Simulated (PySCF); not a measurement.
Be(Br)(iPr) (C3H7BeBr), SMILES [CH](C)([Be][Br])C. Atoms are numbered in the order given.

```xyz
12

Be    -0.2079    -0.2122     0.0000
Br     1.7447     0.0278     0.0000
C     -1.8833    -0.4108     0.0000
C     -2.5440     0.1621     1.2690
C     -2.5440     0.1621    -1.2690
H     -2.0594    -1.5066     0.0000
H     -3.6337    -0.0224     1.2719
H     -2.4043     1.2549     1.3401
H     -2.1344    -0.2812     2.1921
H     -2.1344    -0.2812    -2.1921
H     -3.6337    -0.0224    -1.2719
H     -2.4043     1.2549    -1.3401
```

Geometry: ωB97X-D3(BJ)/def2-SVP. The structure was generated by enumeration; whether it is a known compound was not checked. Other conformers were not sampled.

Vertical ionisation energy (IE) and electron affinity (EA) in eV. Rows of orbital energies are one-electron estimates. Where ΔSCF, EOM or ADC give a negative EA the extra electron is unbound and the value depends on the basis.

| level | IE | EA |
|---|---|---|
| −ε(HOMO), −ε(LUMO), ωB97X/def2-TZVP (PySCF) | 10.11 | -1.44 |
| −ε(HOMO), −ε(LUMO), PBE/def2-TZVP (PySCF) | … | … |

### Question
Complete the blanks. (An estimate is asked for; the answer gives what the named calculation found.)

### Answer

- −ε(HOMO), −ε(LUMO), PBE/def2-TZVP (PySCF), IE: 6.37
- −ε(HOMO), −ε(LUMO), PBE/def2-TZVP (PySCF), EA: 0.99
